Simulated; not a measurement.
The gradient vanishes at this geometry of Al2F2H4O4, reached from a start meant as Al2(mu-F)2(OH)4.

```xyz
12

Al     0.1904     0.5492    -1.2473
Al    -0.2589    -1.4494     1.1341
F     -0.0961    -0.1376     2.2030
O      0.3734     1.6998     0.3472
H      1.2853     2.0320     0.3734
O     -1.1193     1.1086    -2.1901
H     -1.0366     1.7786    -2.8731
F      1.7655     0.8798    -1.7551
O     -0.0652    -0.9710    -0.4538
H      0.1985     1.2257     1.1977
O     -0.5572    -2.9397     1.8610
H     -0.6800    -3.7761     1.4031
```
Charge 0, spin multiplicity 1.

Problem. Minimum or saddle, according to B3LYP (VWN5)/def2-SVP, restricted?

Solution. Minimum. Harmonic wavenumbers (cm⁻¹): 44, 58, 139, 160, 174, 230, 234, 237, 258, 274, 315, 332, 341, 405, 456, 530, 578, 590, 632, 729, 821, 863, 912, 946, 1082, 1619, 3446, 3805, 3928, 3933. Another start of this set ends 11.3 kcal/mol lower at this level (the intended structure, bonds 4 Al–F, 4 Al–O, 4 H–O; C2h).
